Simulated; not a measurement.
Isoelectronic series with 10 electrons, all held in the configuration [Ne], which need not be the ground one along the series. Calculated with a radial shooting solver on a logarithmic mesh with Libxc functionals: Dirac Kohn-Sham, PBE, spin-unpolarised, spherical densities, finite nucleus; Fermi nuclear charge, rms radius of each element as measured or else 0.836 A^(1/3) + 0.57 fm. Total energies (hartree) and orbital eigenvalues (hartree):

ion,E (hartree),2p3/2,2p1/2
Ne,-129.01345,-0.48870,-0.49250
Ar8+,-507.99530,-14.49967,-14.58459
Fe16+,-1148.52556,-44.66780,-45.14493
Se24+,-2056.66697,-90.93239,-92.53306
Mo32+,-3241.60045,-153.3794,-157.4716
Sn40+,-4716.00126,-232.1470,-241.0001
Ce48+,-6496.8377,-327.4184,-344.5420
Dy56+,-8606.5390,-439.4211,-470.0178
W64+,-11075.0079,-568.4280,-620.0231
Pb72+,-13942.2463,-714.7588,-798.1135
Th80+,-17262.4604,-878.7815,-1009.277
Cf88+,-21113.5117,-1060.910,-1260.780
Sg96+,-25605.9643,-1261.606,-1563.713
Fl104+,-30907.7009,-1481.380,-1936.161

Run times: 14 timed runs behind this took 0.04 to 0.05 s of wall time each (median 0.04 s), on one thread (processor not recorded).
